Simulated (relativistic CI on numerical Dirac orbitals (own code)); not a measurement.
**Line list: Forbidden lines, No X**

These numbers are calculated, not measured: Dirac-Coulomb-Breit CI, orbitals from a KLI potential per configuration, model QED, unscaled Slater integrals (own radial code, finite nucleus).

CI space (outside the closed core [Kr] 4d10 4f14 5p6 5d10 6p6): 5s²5f⁷6s², 5s²5f⁹, 5s²5f⁸6s, 5s²5f⁶6s²7s, 5s²5f⁵6s²7s², 5s²5f⁷7s², 5f⁹6s². Levels of other configurations are missing.

```tsv
λ vac (nm)	Lower	Upper	Type	A (s⁻¹)	gf	Branching (%)
166.35	5s²5f⁷6s² ⁸S°7/2 [1]	5s²5f⁷6s² ⁴F°9/2 [18]	M1	1.10e+01	4.55e-08	13.3
167.81	5s²5f⁷6s² ⁸S°7/2 [1]	5s²5f⁷6s² ⁶P°5/2 [16]	M1	2.36e+02	5.98e-07	58.3
172.77	5s²5f⁷6s² ⁸S°7/2 [1]	5s²5f⁷6s² ⁶I°7/2 [14]	M1	2.85e+01	1.02e-07	5.9
190.93	5s²5f⁷6s² ⁸S°7/2 [1]	5s²5f⁷6s² ⁴D°7/2 [12]	M1	2.06e+02	9.00e-07	72.3
204.78	5s²5f⁷6s² ⁸S°7/2 [1]	5s²5f⁷6s² ⁶D°9/2 [10]	M1	5.44e+01	3.42e-07	47.9
251.47	5s²5f⁷6s² ⁸S°7/2 [1]	5s²5f⁷6s² ⁶I°9/2 [5]	M1	3.10e+01	2.94e-07	34.4
259.25	5s²5f⁷6s² ⁸S°7/2 [1]	5s²5f⁷6s² ⁶I°7/2 [4]	M1	1.17e+02	9.44e-07	48.7
274.35	5s²5f⁷6s² ⁸S°7/2 [1]	5s²5f⁷6s² ⁶P°5/2 [3]	M1	4.45e+02	3.01e-06	95.9
296.09	5s²5f⁷6s² ⁴D°7/2 [2]	5s²5f⁷6s² ⁴F°9/2 [18]	M1	1.39e+01	1.82e-07	16.8
300.73	5s²5f⁷6s² ⁴D°7/2 [2]	5s²5f⁷6s² ⁶P°5/2 [16]	M1	7.40e+01	6.02e-07	18.3
317.04	5s²5f⁷6s² ⁴D°7/2 [2]	5s²5f⁷6s² ⁶I°7/2 [14]	M1	5.81e+01	7.00e-07	12.1
339.72	5s²5f⁷6s² ⁴D°7/2 [2]	5s²5f⁷6s² ⁴G°5/2 [13]	M1	1.83e+02	1.90e-06	52.1
379.64	5s²5f⁷6s² ⁸S°7/2 [1]	5s²5f⁷6s² ⁴D°7/2 [2]	M1	2.45e+02	4.23e-06	100.0
384.09	5s²5f⁷6s² ⁴D°7/2 [2]	5s²5f⁷6s² ⁴D°7/2 [12]	M1	3.90e+01	6.90e-07	13.7
389.62	5s²5f⁷6s² ⁶P°5/2 [3]	5s²5f⁷6s² ⁶G°3/2 [21]	M1	1.17e+02	1.07e-06	63.5
402.14	5s²5f⁷6s² ⁶I°9/2 [5]	5s²5f⁷6s² ⁴G°11/2 [23]	M1	8.88e+01	2.58e-06	64.6
404.78	5s²5f⁷6s² ⁶P°5/2 [3]	5s²5f⁷6s² ⁶D°3/2 [19]	M1	1.49e+02	1.47e-06	74.5
432.10	5s²5f⁷6s² ⁶P°5/2 [3]	5s²5f⁷6s² ⁶P°5/2 [16]	M1	6.73e+01	1.13e-06	16.6
464.21	5s²5f⁷6s² ⁶I°7/2 [4]	5s²5f⁷6s² ⁴F°9/2 [18]	M1	1.68e+01	5.44e-07	20.4
483.21	5s²5f⁷6s² ⁶I°11/2 [8]	5s²5f⁷6s² ⁶G°13/2 [24]	M1	1.11e+01	5.42e-07	28.1
491.45	5s²5f⁷6s² ⁶I°9/2 [5]	5s²5f⁷6s² ⁴F°9/2 [18]	M1	2.08e+01	7.54e-07	25.2
500.84	5s²5f⁷6s² ⁶P°3/2 [6]	5s²5f⁷6s² ⁶G°3/2 [21]	M1	5.70e+01	8.57e-07	30.9
517.42	5s²5f⁷6s² ⁶P°5/2 [3]	5s²5f⁷6s² ⁴G°5/2 [13]	M1	1.48e+02	3.56e-06	42.1
517.88	5s²5f⁷6s² ⁶I°7/2 [4]	5s²5f⁷6s² ⁶I°7/2 [14]	M1	3.63e+02	1.17e-05	75.6
524.74	5s²5f⁷6s² ⁶I°11/2 [8]	5s²5f⁷6s² ⁴H°13/2 [22]	M1	4.97e+01	2.87e-06	49.0
526.18	5s²5f⁷6s² ⁶P°3/2 [6]	5s²5f⁷6s² ⁶D°3/2 [19]	M1	5.01e+01	8.32e-07	25.0
552.02	5s²5f⁷6s² ⁶I°9/2 [5]	5s²5f⁷6s² ⁶I°7/2 [14]	M1	1.31e+01	4.79e-07	2.7
563.11	5s²5f⁷6s² ⁶P°3/2 [6]	5s²5f⁷6s² ⁶D°1/2 [17]	M1	2.05e+02	1.95e-06	100.0
566.54	5s²5f⁷6s² ⁶I°17/2 [7]	5s²5f⁷6s² ⁴N°17/2 [20]	M1	1.33e+02	1.15e-05	93.3
578.92	5s²5f⁷6s² ⁶I°15/2 [11]	5s²5f⁷6s² ⁶G°13/2 [24]	M1	1.42e+01	9.98e-07	36.1
588.67	5s²5f⁷6s² ⁶I°13/2 [9]	5s²5f⁷6s² ⁴G°11/2 [23]	M1	3.83e+01	2.39e-06	27.9
591.25	5s²5f⁷6s² ⁶I°13/2 [9]	5s²5f⁷6s² ⁴H°13/2 [22]	M1	1.05e+01	7.72e-07	10.4
627.90	5s²5f⁷6s² ⁶P°5/2 [3]	5s²5f⁷6s² ⁴D°7/2 [12]	M1	1.71e+01	8.11e-07	6.0
639.56	5s²5f⁷6s² ⁶I°15/2 [11]	5s²5f⁷6s² ⁴H°13/2 [22]	M1	4.13e+01	3.54e-06	40.7
684.38	5s²5f⁷6s² ⁶I°11/2 [8]	5s²5f⁷6s² ⁴F°9/2 [18]	M1	1.55e+01	1.09e-06	18.7
743.12	5s²5f⁷6s² ⁶I°11/2 [8]	5s²5f⁷6s² ⁶G°11/2 [15]	M1	1.23e+01	1.22e-06	30.9
744.81	5s²5f⁷6s² ⁴D°7/2 [2]	5s²5f⁷6s² ⁶I°9/2 [5]	M1	5.90e+01	4.90e-06	65.5
793.06	5s²5f⁷6s² ⁶I°9/2 [5]	5s²5f⁷6s² ⁴D°7/2 [12]	M1	2.06e+01	1.55e-06	7.2
806.20	5s²5f⁷6s² ⁶I°15/2 [11]	5s²5f⁷6s² ⁴N°17/2 [20]	M1	9.51e+00	1.67e-06	6.7
817.53	5s²5f⁷6s² ⁴D°7/2 [2]	5s²5f⁷6s² ⁶I°7/2 [4]	M1	1.23e+02	9.90e-06	51.3
974.52	5s²5f⁷6s² ⁶I°7/2 [4]	5s²5f⁷6s² ⁶D°9/2 [10]	M1	2.79e+01	3.97e-06	24.6
987.58	5s²5f⁷6s² ⁶D°9/2 [10]	5s²5f⁷6s² ⁶G°11/2 [15]	M1	2.23e+01	3.91e-06	56.1
989.15	5s²5f⁷6s² ⁴D°7/2 [2]	5s²5f⁷6s² ⁶P°5/2 [3]	M1	1.88e+01	1.66e-06	4.1
1102.9	5s²5f⁷6s² ⁶I°9/2 [5]	5s²5f⁷6s² ⁶D°9/2 [10]	M1	2.51e+01	4.57e-06	22.1
1743.4	5s²5f⁷6s² ⁶I°9/2 [5]	5s²5f⁷6s² ⁶I°11/2 [8]	M1	9.30e+00	5.08e-06	99.9
```

Terms are leading LS components. Brackets give the number of a level in order of energy, since labels repeat. The list gives strong lines, with weight on those to low levels, among the lowest 200 of 2400 levels, so that lines to higher ones, which can be the strongest, are missing. Levels whose partners in the same complex of configurations lie outside the list can be far off, and so can their lines. Rates are taken at the computed energies, electric ones in the length gauge.

At this charge energies of transitions that change n are usually good to better than 1 %, and those within a shell (Δn = 0) to a few per cent. Terms inside the open d or f shell come out 10 to 20 % too wide with unscaled integrals. Levels and lines within the n = 5 or 6 shells can be off by up to 10 % or somewhat more, and those that change n by about 2 %, since core polarisation is missing.

LS names give the leading component of a level, which can be under half, so a name can repeat, a term be missing and a line seem to break the LS rules.

Run time: the calculation behind this took 3 s of wall time on one thread (processor not recorded).
